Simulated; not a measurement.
The numbers below are computed, except where a source is named.
Question: The mean radii <r> (bohr) of the occupied orbitals of an atom or ion are listed with their occupations. Level of theory: scalar-relativistic Kohn-Sham, SCAN, spin-polarised, spherical densities, finite nucleus; meta-GGA in the generalised Kohn-Sham scheme; Fermi nuclear charge, rms radius of each element as measured or else 0.836 A^(1/3) + 0.57 fm (a radial shooting solver on a logarithmic mesh with Libxc functionals).

orbital  occ.      <r>
1s up       1  0.01141
1s down     1  0.01140
2s up       1  0.04701
2s down     1  0.04705
2p up       3  0.04508
2p down     1  0.04514

Name the element and its charge. Open shells, if any, are filled with parallel spins first.

Answer: Z = 103, lawrencium, charge +95: Lr95+ in [He] 2s2 2p4. The 1s radius gives Z: for a bare nucleus <r> = (2 gamma + 1)/(2Z) with gamma = sqrt(1 - (Z/c)^2), 0.01126 bohr for Z = 103, and screening makes it slightly larger (0.01141 here). The occupations add up to 8, and the charge is Z minus that.

Cost: the run behind this took 0.1 s of wall time on one thread (processor not recorded).
